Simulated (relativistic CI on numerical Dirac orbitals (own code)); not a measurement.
Method of calculation: Dirac-Coulomb-Breit CI, orbitals from a KLI potential per configuration, model QED (radiative potential, 1s self-energy scaled to tabulated hydrogen-like ionisation energies), unscaled Slater integrals (own radial code, finite nucleus).

CI space (outside the closed core [Ar] 3d10): 4s2.4p6.4d, 4s2.4p6.4f, 4s2.4p5.4d2, 4s2.4p5.4d.4f, 4s.4p6.4d2, 4s.4p6.4d.4f, 4s2.4p6.5s, 4s2.4p6.5p, 4s2.4p6.5d, 4p6.4d2.4f, 4s2.4p5.4d.5s, 4s2.4p6.5f, 4s.4p6.4f.5s, 4s2.4p5.4d.5p, 4s2.4p6.5g, 4s2.4p5.4d.5d, 4s.4p6.4d.5s, 4p6.4d3, 4p5.4d4, 4p5.4d3.4f, 4p6.4d.4f2, 4p6.4f3, 4p5.4d2.4f2, 4p5.4d.4f3, 4p6.4f2.5s, 4s.4p6.4f2, 4s.4p5.4f3, 4s.4p6.4f.5p, 4s.4p5.4f2.5p, 4p6.4f2.5p. Double excitations out of closed p, d and f shells are left out; levels of such configurations are missing from the list, as are those of other unlisted configurations, and high levels can miss mixing partners. These lack a partner that the ground configuration has and come out too high: 4s2.4p5.4d.5s, 4s2.4p5.4d.5p, 4s2.4p5.4d.5d, 4s2.4p6.5d, 4s2.4p6.5f.

At this charge energies of transitions that change n are usually good to better than 1 %, and those within a shell (Δn = 0) to a few per cent.

Outline of the computed level scheme of Fr LI. Lowest level of each configuration: 4s2.4p6.4d 2D_3/2 at 0.000 eV; 4s2.4p5.4d2 4D°_3/2 at 200.894 eV; 4s2.4p6.4f 2F°_7/2 at 292.316 eV; 4s2.4p5.4d.4f 4G_5/2 at 480.905 eV.

Some strong electric-dipole decays among the lowest 45 levels: 4s2.4p5.4d2 2D°_3/2 → 4s2.4p6.4d 2D_3/2 (9.2e+12 s⁻¹); 4s2.4p5.4d2 2P°_1/2 → 4s2.4p6.4d 2D_3/2 (4.5e+12 s⁻¹); 4s2.4p6.4f 2F°_5/2 → 4s2.4p6.4d 2D_3/2 (2.8e+12 s⁻¹); 4s2.4p5.4d2 2D°_5/2 → 4s2.4p6.4d 2D_5/2 (2.1e+12 s⁻¹); 4s2.4p5.4d2 2P°_1/2 → 4s2.4p6.4d 2D_3/2 (1.9e+12 s⁻¹); 4s2.4p5.4d2 4G°_5/2 → 4s2.4p6.4d 2D_3/2 (1.8e+12 s⁻¹); 4s2.4p5.4d2 2P°_3/2 → 4s2.4p6.4d 2D_5/2 (1.6e+12 s⁻¹); 4s2.4p6.4f 2F°_7/2 → 4s2.4p6.4d 2D_5/2 (1.4e+12 s⁻¹).

LS names give the leading component of a level, which can be under half, so a name can repeat, a term be missing and a line seem to break the LS rules.

Cost: the run behind this needed 14 s on one thread of Arm Neoverse V2. The host was shared with other jobs.
